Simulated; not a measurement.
Ru(C5H4Me)(CO)2(SH) (C8H8O2RuS). Total charge 0; triplet. Geometry PBE-D4/def2-SVP; atoms count from 1.

```tsv
atom	x (Å)	y (Å)	z (Å)
Ru1	0.492	-0.689	0.816
C2	-0.591	0.866	-1.047
C3	-0.354	0.840	-2.522
C4	-1.664	0.295	-0.340
C5	-1.475	0.541	1.079
C6	-0.309	1.363	1.242
C7	0.301	1.465	-0.054
H8	0.680	0.517	-2.760
H9	-0.488	1.852	-2.962
H10	-1.052	0.150	-3.032
H11	-2.475	-0.302	-0.777
H12	-2.187	0.274	1.871
H13	0.028	1.847	2.165
H14	1.201	2.048	-0.292
C15	0.354	-1.725	2.371
O16	0.245	-2.339	3.355
C17	2.340	-0.711	1.083
O18	3.492	-0.679	1.258
S19	0.298	-2.326	-0.945
H20	1.166	-3.285	-0.509
```

In the def2 sets Ru takes a core potential; there is no spin–orbit coupling. Single mean-field runs in def2-TZVP are fitted with def2-universal-jkfit. At PBE0-D4/def2-TZVP a singlet of charge 0 lies 2.11 eV below the triplet, each at its own geometry.

Question: Estimate the Mulliken populations from the PBE0/def2-TZVP orbitals of the program.

Answer: 
```
atom  charge (e)  spin (α − β)  d electrons
 Ru1        0.45          1.01         6.58
  C2        0.13          0.11            –
  C3       -0.43         -0.01            –
  C4       -0.14          0.12            –
  C5       -0.16          0.09            –
  C6       -0.23         -0.05            –
  C7       -0.22          0.08            –
  H8        0.16          0.01            –
  H9        0.15          0.01            –
 H10        0.14          0.00            –
 H11        0.15         -0.01            –
 H12        0.16          0.00            –
 H13        0.16          0.01            –
 H14        0.15          0.00            –
 C15       -0.01          0.01            –
 O16       -0.14          0.00            –
 C17       -0.02          0.01            –
 O18       -0.14         -0.01            –
 S19       -0.30          0.65            –
 H20        0.16         -0.02            –
```
Mulliken values depend strongly on the basis.

Question: Where does the spin sit?

Answer: Summed by element: Ru 1.01, C 0.36, H -0.02, O -0.01, S 0.65, of 2 unpaired in all. Largest on single atoms: Ru1 1.01, S19 0.65, C4 0.12.

Question: And the Mayer bond orders between heavy atoms (over 0.3)?

Answer: Ru1–C5 0.40 (2.33 Å); Ru1–C6 0.40 (2.24 Å); Ru1–C7 0.42 (2.33 Å); Ru1–C15 1.16 (1.87 Å); Ru1–C17 1.17 (1.87 Å); Ru1–S19 1.01 (2.41 Å); C2–C3 0.96 (1.49 Å); C2–C4 1.42 (1.41 Å); C2–C7 1.11 (1.46 Å); C4–C5 1.16 (1.45 Å); C5–C6 1.27 (1.44 Å); C6–C7 1.25 (1.44 Å); C15–O16 2.21 (1.17 Å); C17–O18 2.21 (1.17 Å).
